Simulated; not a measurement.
Consider the formal exchange of groups at the Se–C bond: `C=C([SeH])CN` + `C#CC=C` → `C=CC#C[SeH]` + `C=CCN`.

Program: an electronic-structure code. Geometries: PBE0-D4/def2-TZVP. ΔE: electronic, gas phase. CCSD(T)/CBS is the MP2 limit (def2-TZVPP, def2-QZVPP) plus CCSD(T) − MP2 in def2-TZVPP, frozen cores. Functionals use def2-TZVPP. B3LYP here is the variant with VWN-RPA as its local correlation; programs differ in this. For Se outer-core shells are correlated without core-valence functions, which leaves a few kJ/mol of doubt a bond. Scalar relativity is left out up to krypton. Each species was taken in one conformer, which may not be the lowest.

| level | ΔE (kJ/mol) | difference from CCSD(T)/CBS |
| --- | --- | --- |
| PBE-D4 | 13.4 | -4.6 |
| r2SCAN-D4 | 13.7 | -4.3 |
| PBE0-D4 | 12.8 | -5.2 |
| B3LYP-D4 | 12.8 | -5.2 |
| ωB97X-V | 13.6 | -4.4 |
| ωB97M-V | 15.8 | -2.2 |
| PBE | 8.3 | -9.7 |
| HF/def2-TZVPP | 0.4 | -17.6 |
| SCS-MP2/def2-TZVPP | 13.0 | -5.0 |
| CCSD/def2-TZVPP | 12.9 | -5.1 |
| CCSD(T)/def2-TZVPP | 15.3 | -2.7 |
| HF/def2-QZVPP | -0.4 | -18.4 |
| SCS-MP2/def2-QZVPP | 14.1 | -3.9 |
| HF/CBS(def2) | -0.6 | -18.6 |
| MP2/CBS(def2) | 20.4 | 2.4 |
| CCSD/CBS(def2) | 15.6 | -2.4 |
| CCSD(T)/CBS | 18.0 | 0 |

Largest T1 diagnostic among the species: 0.012.

In def2-TZVPP, CCSD(T) changes the Hartree–Fock value by +14.9 kJ/mol (the triples alone add +2.4 kJ/mol) and MP2 changes it by +17.4 kJ/mol. The D4 term adds +8.4 kJ/mol with B3LYP and +4.3 kJ/mol with PBE0; it sums over pairs of atoms, weighted by their polarisabilities, and B3LYP, whose exchange is more repulsive, gets the larger term.

CCSD(T)/CBS has its own doubt, a few kJ/mol and more with outer-core shells, so smaller differences from it don't rank the levels.

Wall times of runs on species here (8 to 12 atoms): PBE-D4/def2-TZVPP single point (4 runs), 0.9 to 3.7 s each; B3LYP-D4/def2-TZVPP single point (4 runs), 1.1 to 7.5 s each; B97M-V/def2-TZVPP single point (2 runs), 3.1 to 6 s each; wB97M-V/def2-TZVPP single point (4 runs), 3.3 to 18 s each; PBE0-D4/def2-TZVP relaxation (4 runs), 6.5 to 57 s each; CCSD(T)/def2-TZVPP single point (4 runs), 16 s to 7.2 min each. They ran on 2 to 4 threads of Arm Neoverse V1 or Arm Neoverse V2 (where recorded). Some hosts were shared, so the times are rough. The program was a development build.
